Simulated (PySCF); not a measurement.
A geometry optimisation, step by step.

Species: Cu(hfac)(SMe2), C₇H₇CuF₆O₂S (singlet state).
Bonds: Cu1–O2, Cu1–O14, Cu1–S16, O2–C3, C3–C4, C3–C8, C4–F5, C4–F6, C4–F7, C8–C9, C9–C10, C9–O14, C10–F11, C10–F12, C10–F13, S16–C17, S16–C18. Hydrogens: H15 on C8; H19, H20, H21 on C17; H22, H23, H24 on C18.

Computed by this run: PBE0-D3(BJ)/def2-SVP geometry optimisation, gas phase (PySCF); density fitting, grid level 1; the optimiser is geomeTRIC in internal coordinates, started from a GFN2-xTB structure with every atom displaced at random (about 0.03 Å). 5 of its 36 geometries are shown. The frame can shift and turn from step to step; on so coarse a grid that alone can change the energy by a few meV, and forces under 0.02 eV/Å are noise.

Step 0: E = -83176.6077 eV, largest atomic force 6.265 eV/Å
```
atom  x, y, z in Å  |  force x, y, z in eV/Å
Cu1    -0.228   -0.934   -0.394   -1.270  -0.304   0.040
O2      1.560   -0.560   -0.652    0.459   0.550  -0.184
C3      1.890    0.640   -0.727    4.756  -0.363  -0.120
C4      3.567    0.874   -0.888   -4.784  -0.816  -0.186
F5      4.119   -0.293   -1.095    0.904  -0.215   0.286
F6      3.989    1.479    0.195    0.997   0.017   0.611
F7      3.767    1.656   -1.923    0.700   0.568  -0.700
C8      1.255    1.842   -0.625   -5.511  -2.800   1.017
C9     -0.178    1.893   -0.366   -0.317  -1.506  -0.841
C10    -0.759    3.297   -0.318   -1.780   1.036  -1.154
F11    -2.097    3.298   -0.142    0.618  -0.447  -0.579
F12    -0.483    4.003   -1.448   -0.288  -0.925   0.093
F13    -0.296    4.033    0.635    1.302   0.660   1.916
O14    -1.050    0.953   -0.282    2.314   1.510  -0.022
H15     1.727    2.729   -0.686    2.038   3.182  -0.308
S16    -1.559   -2.656   -0.157    0.041  -0.135   0.265
C17    -2.981   -1.965    0.707   -1.886  -1.864  -0.786
C18    -0.770   -3.531    1.231    1.614  -0.184  -4.305
H19    -2.651   -1.428    1.560    0.276   1.051   0.946
H20    -3.697   -2.793    1.061    1.024   0.842  -0.454
H21    -3.570   -1.368   -0.019    0.458   0.112   0.369
H22    -0.517   -2.906    1.986    0.647   2.308   2.849
H23    -1.368   -4.316    1.494   -1.977  -2.432   1.136
H24     0.172   -3.950    0.815   -0.336   0.154   0.110
```

Step 9: E = -83177.9511 eV, largest atomic force 0.089 eV/Å
```
atom  x, y, z in Å  |  force x, y, z in eV/Å
Cu1    -0.099   -1.065   -0.378    0.089   0.009   0.006
O2      1.724   -0.432   -0.735   -0.048  -0.043   0.010
C3      2.020    0.779   -0.817   -0.004   0.031  -0.011
C4      3.502    1.079   -1.112   -0.007   0.003  -0.003
F5      4.179   -0.030   -1.356    0.011   0.000  -0.006
F6      4.069    1.694   -0.071    0.003  -0.002   0.003
F7      3.625    1.886   -2.170   -0.002   0.002  -0.002
C8      1.193    1.901   -0.667    0.011  -0.003  -0.013
C9     -0.180    1.819   -0.389    0.025  -0.023  -0.010
C10    -0.908    3.168   -0.242   -0.016   0.017   0.007
F11    -2.206    2.999   -0.041   -0.002  -0.003  -0.004
F12    -0.750    3.916   -1.336    0.004   0.000   0.003
F13    -0.413    3.857    0.791   -0.005  -0.008   0.001
O14    -0.883    0.800   -0.243   -0.045   0.027   0.022
H15     1.640    2.889   -0.777   -0.001  -0.003  -0.004
S16    -1.440   -2.764   -0.033   -0.027  -0.003  -0.003
C17    -2.885   -1.947    0.686   -0.011  -0.014  -0.001
C18    -0.808   -3.666    1.400    0.010   0.006  -0.005
H19    -2.596   -1.317    1.538    0.001   0.000   0.001
H20    -3.632   -2.695    0.988    0.006   0.002   0.000
H21    -3.303   -1.304   -0.100    0.005   0.005   0.005
H22    -0.615   -2.986    2.241   -0.002  -0.004   0.000
H23    -1.526   -4.445    1.693    0.003   0.004   0.005
H24     0.134   -4.137    1.090    0.000   0.001   0.000
```

Step 18: E = -83177.9621 eV, largest atomic force 0.050 eV/Å
```
atom  x, y, z in Å  |  force x, y, z in eV/Å
Cu1    -0.054   -1.096   -0.315    0.010   0.041  -0.027
O2      1.704   -0.406   -0.809    0.003  -0.030   0.019
C3      1.941    0.809   -0.989   -0.025   0.004   0.004
C4      3.402    1.144   -1.341   -0.002  -0.022  -0.005
F5      4.067    0.064   -1.721    0.002   0.016  -0.011
F6      4.022    1.662   -0.276    0.010  -0.012   0.010
F7      3.472    2.046   -2.322    0.003   0.001   0.002
C8      1.073    1.902   -0.875   -0.005   0.015  -0.019
C9     -0.270    1.789   -0.480    0.036  -0.005  -0.015
C10    -1.026    3.120   -0.295   -0.019   0.008   0.001
F11    -2.330    2.923   -0.180   -0.003  -0.003  -0.005
F12    -0.817    3.947   -1.322    0.005  -0.003   0.001
F13    -0.601    3.739    0.811    0.002  -0.001   0.014
O14    -0.920    0.756   -0.226   -0.022  -0.009   0.018
H15     1.467    2.895   -1.089   -0.005  -0.002   0.000
S16    -1.380   -2.784    0.145    0.025   0.014   0.027
C17    -2.753   -1.945    0.973   -0.016  -0.021  -0.005
C18    -0.637   -3.676    1.531   -0.006  -0.003  -0.022
H19    -2.390   -1.340    1.815    0.002   0.005   0.003
H20    -3.498   -2.679    1.311    0.006   0.003  -0.002
H21    -3.202   -1.274    0.229    0.004   0.003   0.004
H22    -0.368   -2.989    2.344   -0.003  -0.003   0.004
H23    -1.333   -4.446    1.894    0.000   0.002   0.005
H24     0.272   -4.160    1.147   -0.001   0.001   0.001
```

Step 26: E = -83177.9967 eV, largest atomic force 0.063 eV/Å
```
atom  x, y, z in Å  |  force x, y, z in eV/Å
Cu1    -0.116   -1.066   -0.376   -0.011  -0.008   0.009
O2      1.638   -0.404   -0.909   -0.024  -0.024   0.023
C3      1.889    0.811   -1.069    0.027  -0.009   0.004
C4      3.364    1.090   -1.404    0.021   0.006   0.000
F5      3.855    0.147   -2.198   -0.010   0.015  -0.043
F6      4.083    1.096   -0.279    0.025  -0.013   0.056
F7      3.541    2.269   -2.002   -0.006   0.027  -0.024
C8      1.040    1.916   -0.931   -0.020   0.015  -0.038
C9     -0.300    1.810   -0.522   -0.022  -0.008   0.024
C10    -1.063    3.125   -0.281    0.031   0.022   0.000
F11    -2.354    2.983   -0.549   -0.032  -0.024   0.001
F12    -0.595    4.128   -1.025    0.032   0.054  -0.008
F13    -0.946    3.483    1.002   -0.013  -0.010  -0.004
O14    -0.959    0.782   -0.272   -0.002  -0.036   0.008
H15     1.441    2.906   -1.134    0.012   0.004   0.001
S16    -1.388   -2.763    0.184   -0.007  -0.001  -0.013
C17    -2.720   -1.945    1.095    0.002   0.007   0.006
C18    -0.536   -3.628    1.523    0.004  -0.007   0.000
H19    -2.315   -1.329    1.910   -0.001  -0.003  -0.003
H20    -3.427   -2.691    1.485   -0.001  -0.003   0.001
H21    -3.229   -1.287    0.379    0.000   0.000  -0.002
H22    -0.224   -2.929    2.311   -0.003  -0.002   0.000
H23    -1.189   -4.407    1.940   -0.002  -0.001   0.001
H24     0.353   -4.097    1.081    0.000  -0.003   0.002
```

Step 35: E = -83178.0219 eV, largest atomic force under 0.02 eV/Å
```
atom  x, y, z in Å  |  force x, y, z in eV/Å
Cu1    -0.034   -1.052   -0.332   -0.011  -0.001   0.013
O2      1.705   -0.326   -0.822    0.000   0.009  -0.001
C3      1.918    0.898   -0.975    0.013  -0.003  -0.012
C4      3.362    1.206   -1.401   -0.008  -0.004  -0.007
F5      3.638    0.588   -2.548    0.002   0.003   0.011
F6      4.216    0.764   -0.480   -0.002   0.001  -0.004
F7      3.587    2.509   -1.574    0.001   0.005  -0.004
C8      1.038    1.976   -0.814    0.002  -0.017   0.000
C9     -0.305    1.823   -0.434   -0.005   0.002   0.000
C10    -1.138    3.101   -0.234   -0.003   0.004   0.012
F11    -2.304    2.998   -0.864   -0.007  -0.002  -0.007
F12    -0.526    4.199   -0.679    0.002   0.001   0.002
F13    -1.386    3.273    1.066    0.000  -0.002  -0.009
O14    -0.936    0.771   -0.206    0.010   0.007   0.001
H15     1.415    2.981   -0.989   -0.002  -0.004   0.002
S16    -1.313   -2.775    0.124    0.002  -0.001  -0.007
C17    -2.672   -1.992    1.026    0.000   0.002   0.001
C18    -0.522   -3.720    1.446    0.004  -0.003   0.002
H19    -2.294   -1.424    1.886    0.001  -0.002   0.003
H20    -3.399   -2.750    1.348    0.000   0.000   0.001
H21    -3.147   -1.292    0.326    0.000  -0.001   0.001
H22    -0.233   -3.067    2.281   -0.001   0.001   0.001
H23    -1.203   -4.509    1.796    0.001   0.001   0.001
H24     0.376   -4.180    1.015    0.000   0.002   0.001
```

Problem. Summarise the path.

Solution. The energy falls by 136.45 kJ/mol from step 0 to step 35; nine tenths of that is first reached at step 3. It rises by more than 0.2 meV at steps 8 and 29. The largest force goes from 6.265 to under 0.02 eV/Å. Among the bonds C3–C4 changes most, from 1.701 to 1.537 Å; the atoms move by 0.571 Å rms after alignment.

Problem. Follow the three bonds and two angles with the largest change from start to end.

Solution. 
```csv
step,E above end (kJ/mol),largest force (eV/Å),C3–C4 (Å),Cu1–O2 (Å),C18–H22 (Å),O2–Cu1–S16 (°),Cu1–O14–C9 (°)
0,136.45,6.265,1.701,1.845,1.013,139.8,113.3
2,21.43,1.090,1.507,1.934,1.111,143.4,117.9
3,10.20,0.526,1.521,1.936,1.107,143.5,118.3
5,7.24,0.245,1.543,1.954,1.097,145.5,120.4
6,6.95,0.117,1.539,1.957,1.098,146.0,121.1
8,6.88,0.103,1.541,1.963,1.099,147.5,121.9
9,6.83,0.089,1.541,1.962,1.098,147.9,121.7
11,6.71,0.050,1.540,1.954,1.098,148.8,121.0
12,6.66,0.033,1.540,1.950,1.098,149.3,120.9
14,6.51,0.037,1.540,1.945,1.098,150.3,120.9
15,6.42,0.042,1.540,1.945,1.098,150.6,121.0
17,6.06,0.038,1.540,1.949,1.098,150.7,121.3
18,5.77,0.050,1.540,1.952,1.098,150.3,121.4
20,4.59,0.104,1.541,1.960,1.098,147.5,121.4
21,4.20,0.069,1.540,1.957,1.098,147.6,121.4
23,3.40,0.190,1.538,1.948,1.099,148.3,121.4
24,3.11,0.083,1.540,1.953,1.098,148.2,121.2
26,2.43,0.063,1.537,1.948,1.098,148.7,121.4
27,2.29,0.094,1.539,1.950,1.098,148.8,121.3
29,2.17,0.461,1.545,1.966,1.098,150.0,122.2
30,1.06,0.221,1.541,1.960,1.098,149.9,121.9
32,0.16,0.071,1.536,1.953,1.098,150.3,121.5
33,0.09,0.086,1.536,1.949,1.098,150.1,121.4
35,0.00,under 0.02,1.537,1.946,1.098,150.0,121.3
```

The cost below is that of the whole optimisation. The run took 19 min wall, 42 min CPU on an Intel Xeon 6975P-C with 2 threads, shared host with 192 logical CPUs at a one-minute load of 64, and the process peaked at 2.9 GiB of memory.
